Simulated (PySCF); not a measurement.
**Spin-orbit coupling and the first ionisation energy along the 6p block**

Two-component X2C-1e calculated with PySCF 2.14: MP2 on generalised Hartree-Fock spinors (GMP2), with spin-orbit coupling off and on (screened by Boettger's factors); no Breit or QED terms. Values in eV; the references (NIST) lie between the lowest levels. Elements whose determinants are no pure J levels are left out.

| element | configurations | spin-free | with spin-orbit | shift | reference |
| --- | --- | --- | --- | --- | --- |
| Tl (x2c-SVPall-2c with one added diffuse shell each of s, p type, [Kr] 4d10 4f14 frozen) | [Xe] 4f14 5d10 6s2 6p1 → [Xe] 4f14 5d10 6s2 | 5.064 | 5.733 | 0.669 | 6.108 |
| Pb (x2c-SVPall-2c with one added diffuse shell each of s, p type, [Kr] 4d10 4f14 frozen) | [Xe] 4f14 5d10 6s2 6p2 → [Xe] 4f14 5d10 6s2 6p1 | 6.838 | 6.944 | 0.106 | 7.417 |
| Bi (x2c-SVPall-2c with one added diffuse shell each of s, p type, [Kr] 4d10 4f14 frozen) | [Xe] 4f14 5d10 6s2 6p3 → [Xe] 4f14 5d10 6s2 6p2 | 8.559 | 7.219 | -1.340 | 7.286 |
| Po (x2c-SVPall-2c with one added diffuse shell each of s, p type, [Kr] 4d10 4f14 frozen) | [Xe] 4f14 5d10 6s2 6p4 → [Xe] 4f14 5d10 6s2 6p3 | 7.752 | 8.033 | 0.281 | 8.418 |
| At (x2c-SVPall-2c with one added diffuse shell each of s, p type, [Kr] 4d10 4f14 frozen) | [Xe] 4f14 5d10 6s2 6p5 → [Xe] 4f14 5d10 6s2 6p4 | 9.586 | 8.928 | -0.659 | 9.318 |

The largest shift is at Bi, -1.340 eV, where spin-orbit coupling lowers the species with fewer electrons by more than the one with more (starting occupations 6p1/2^2 6p3/2^1 and 6p1/2^2).

What remains against the references is mostly the basis and correlation beyond MP2.
